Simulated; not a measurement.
Q: Charge is removed step by step from the 3s1/2 level of Mn3+, starting from [Ar] 3d4. Method: Dirac Kohn-Sham, PBE, spin-unpolarised, spherical densities, finite nucleus; open shells are shared between the two j in proportion to 2j + 1; Fermi nuclear charge, rms radius 3.7057 fm; computed with a radial shooting solver on a logarithmic mesh with Libxc functionals. At the starting occupation the eigenvalue is -121.81 eV. Estimate the energy to remove one whole electron from this level, the eigenvalue at the end, and how far E(n) bends from a straight line.

A: Delta-SCF 132.60 eV; final eigenvalue -143.67 eV; the deviation from the straight line is -2.734 eV at 0.5 electron removed, the largest on the grid computed. Slater's transition state (half an electron removed) gives 132.53 eV. Integrating minus the eigenvalue over the occupation (Janak's theorem) gives 132.60 eV. The mean slope of the eigenvalue, de/dn, is 21.9 eV per electron.

Timing: 5 timed runs behind this needed 0.09 s of wall time each, on one thread (processor not recorded).
